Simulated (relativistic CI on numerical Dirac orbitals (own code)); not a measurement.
Method of calculation: Dirac-Coulomb-Breit CI, separate exchange-only KLI orbitals for each configuration, QED by a radiative potential, unscaled Slater integrals (own radial code, finite nucleus).

Configuration list (outside the closed core [Kr] 4d10): 4f14 5s2 5p2, 4f14 5s 5p3, 4f14 5s2 5p 5d, 4f14 5p4, 4f14 5s2 5d2, 4f14 5s 5p2 5d, 4f14 5s2 5p 5f, 4f14 5s2 5p 5g, 4f14 5s 5p2 5f, 4f14 5p2 5d2, 4f14 5s2 5f2, 4f12 5s2 5p4, 4f13 5s2 5p3, 4f14 5p3 5d, 4f14 5s 5p 5d2, 4f14 5s 5p2 5g, 4f14 5s2 5d 5f, 4f13 5s 5p4, 4f14 5s2 5p 6s, 4f14 5s2 5d 6s, 4f14 5s2 5g2, 4f14 5p2 5f2, 4f14 5s2 5p 6p, 4f14 5p3 5f, 4f14 5s2 5d 5g, 4f14 5s 5p 5d 5f, 4f13 5s 5p3 5d, 4f14 5p3 6s, 4f13 5s2 5p 5d2, 4f13 5s2 5p2 5d, 4f14 5s 5p 5d 6s, 4f14 5s2 5f 6s, 4f14 5s 5p2 6s, 4f14 5s2 5p 6d, 4f14 5p2 5g2, 4f14 5s2 6s2. Levels of other configurations are missing.

At this charge energies of transitions that change n are usually good to better than 1 %, and those within a shell (Δn = 0) to a few per cent.

Outline of the computed level scheme of Fm XXXVII. Lowest level of each configuration: 4f14 5s2 5p2 3P_0 at 0.000 eV; 4f14 5s 5p3 3P°_2 at 204.159 eV; 4f14 5s2 5p 5d 3F°_2 at 250.571 eV; 4f14 5s 5p2 5d 3D_1 at 335.361 eV; 4f14 5p4 3P_2 at 422.890 eV; 4f13 5s2 5p3 3G_5 at 428.723 eV; 4f14 5s2 5p 5f 3G_3 at 435.483 eV.

Some strong electric-dipole decays among the lowest 45 levels: 4f14 5s2 5p 5d 3D°_1 → 4f14 5s2 5p2 3P_0 (3.3e+12 s⁻¹); 4f14 5s2 5p 5d 3P°_0 → 4f14 5s2 5p2 3P_1 (2.3e+12 s⁻¹); 4f14 5s2 5p 5d 3F°_3 → 4f14 5s2 5p2 1D_2 (2.2e+12 s⁻¹); 4f14 5s2 5p 5d 3P°_1 → 4f14 5s2 5p2 3P_1 (2.1e+12 s⁻¹); 4f14 5s2 5p 5d 3D°_2 → 4f14 5s2 5p2 1D_2 (1.6e+12 s⁻¹); 4f14 5s 5p3 1D°_2 → 4f14 5s2 5p2 1D_2 (1.4e+12 s⁻¹); 4f14 5s2 5p 5d 3D°_2 → 4f14 5s2 5p2 3P_1 (1.2e+12 s⁻¹); 4f14 5s 5p3 3S°_1 → 4f14 5s2 5p2 1D_2 (1.2e+12 s⁻¹).

LS names give the leading component of a level, which can be under half, so a name can repeat, a term be missing and a line seem to break the LS rules.

The run behind this needed 3.2 s of wall time on one thread (processor not recorded).
